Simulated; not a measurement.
The numbers below are computed, except where a source is named.
Species: Md. Configuration: [Rn] 5f13 7s1 7p1 (not the ground configuration). Level of theory: Dirac Kohn-Sham, PBE, spin-unpolarised, spherical densities, finite nucleus; open shells fill j = l - 1/2 first; Fermi nuclear charge, rms radius 5.89 fm (estimated from 0.836 A^(1/3) + 0.57 fm) (a radial shooting solver on a logarithmic mesh with Libxc functionals).

Normalised radial functions P(r) = r R(r) (large component), r in bohr:

```
   r/bohr * 5f7/2, o 7p1/2, + 7p3/2 (the largest magnitude, 1.02, reaches the edge; | marks zero, & curves that meet)
 0.001159                             &
 0.001371                             &
 0.001622                             &
 0.001918                             &
 0.002269                             &
 0.002685                             &
 0.003201                             &
 0.003787                             &
  0.00448                             &
 0.005299                             &
 0.006268                             &o
 0.007415                             &o
 0.008772                             &o
  0.01046                             &o
  0.01237                             *&
  0.01464                             *&
  0.01731                             *&
  0.02048                             *&
  0.02423                             *&
  0.02866                             *&
  0.03418                             *&
  0.04043                             o&
  0.04782                             &*
  0.05657                            o+ *
  0.06692                            &|  *
  0.07917                            &|   *
  0.09365                            &|     *
   0.1117                            &|       *
   0.1321                            +o          *
   0.1563                             +o           *
   0.1848                             |+o           *
   0.2187                             | &           *
   0.2587                             |o+         *
    0.306                             o+     *
   0.3649                           o &
   0.4316                     *    o+ |
   0.5106             *            &  |
    0.604       *                   +o|
   0.7145   *                        +|o
   0.8452  *                          |+ o
   0.9998    *                        |  + o
    1.192       *                     |   +o
     1.41           *                 |  o+
    1.668               *             o  +
    1.973                   *      o  |+
    2.334                      &    + |
    2.762                    o   &    |
    3.267                 o   +    *  |
    3.895                o  +       * |
    4.608                 o+         *|
    5.451                  &         *|
    6.448                  + o        *
    7.628                    + o      *
    9.023                      + o    *
    10.67                        + o  *
    12.73                          + o*
    15.06                            &*
    17.81                            +&
    21.07                             &
```

5f7/2: eigenvalue -5.658 eV, 1 radial node at r = 0.367 bohr, <r> = 1.12 bohr, 90 % of the charge inside 1.82 bohr. 7p1/2: eigenvalue -1.917 eV, 5 radial nodes at r = 0.0442, 0.132, 0.304, 0.663, 1.69 bohr, <r> = 5.11 bohr, 90 % of the charge inside 7.78 bohr. 7p3/2 (empty): eigenvalue -1.228 eV, 5 radial nodes at r = 0.0554, 0.155, 0.348, 0.764, 2.07 bohr, <r> = 6.28 bohr, 90 % of the charge inside 9.53 bohr.

Cost: the calculation behind this needed 0.18 s on one thread (processor not recorded).
